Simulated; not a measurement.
Ideal-gas functions of `BO[Si](F)(F)Br` at 600 K and 1 bar, from a frequency run at PBE0-D4/def2-TZVP.

Molar mass 174.81 g/mol, point group Cs (symmetry number 1), electronic degeneracy 1, moments of inertia 209.886, 353.418, 440.955 u Å². Harmonic wavenumbers (cm⁻¹, unscaled): 48, 118, 196, 208, 234, 286, 325, 358, 488, 785, 942, 999, 1017, 1062, 1241, 1379, 2575, 2677.

Use S(trans) = R[1.5 ln M + 2.5 ln T − 1.1517]; rotational temperatures θ = 24.2544 K / I; S(rot) = R[ln(√π/σ · √(T³/θAθBθC)) + 1.5]; for each mode x = 1.438777 ν̃/T, S = R[x/(eˣ − 1) − ln(1 − e⁻ˣ)] and H = RT x/(eˣ − 1); 1 cm⁻¹ = 0.0119627 kJ/mol; R = 8.31446 J/(mol·K).

Q: By hand: the entropy, in J/(mol·K).

A: Translation 187.8. Rotation: θ = 0.1156, 0.0686, 0.055 K, giving 129.2. Vibration, mode by mode: 26.29, 18.84, 14.67, 14.18, 13.23, 11.61, 10.59, 9.83, 7.47, 4.18, 3.11, 2.79, 2.70, 2.48, 1.77, 1.36, 0.12, 0.10, in all 145.3. Electronic 0.0. Sum 462.3 J/(mol·K).

Q: By hand: H − E and G − E in kJ/mol, counted from the electronic energy.

A: Zero-point energy ½ × 14938 × 0.0119627 = 89.3; thermal vibration 41.0; translation, rotation and pV give 4 RT = 20.0. H − E = 150.3 kJ/mol, and G − E = 150.3 − 600 × 462.3/1000 = -127.1 kJ/mol.

Vibration gives 31 % of the entropy, 45.1 J/(mol·K) of it from the modes under 150 cm⁻¹: soft modes count most, and the harmonic formula is weakest for them. The sum counts one conformer and one mirror image; others add a mixing term.

Wall times of runs on this molecule (8 atoms): PBE0-D4/def2-TZVP vibrational analysis, 3.1 min; PBE0-D4/def2-TZVP relaxation, 4.7 min. They ran on 4 threads of virtual AMD Turin. The hosts were shared with other jobs. The program was a development build.
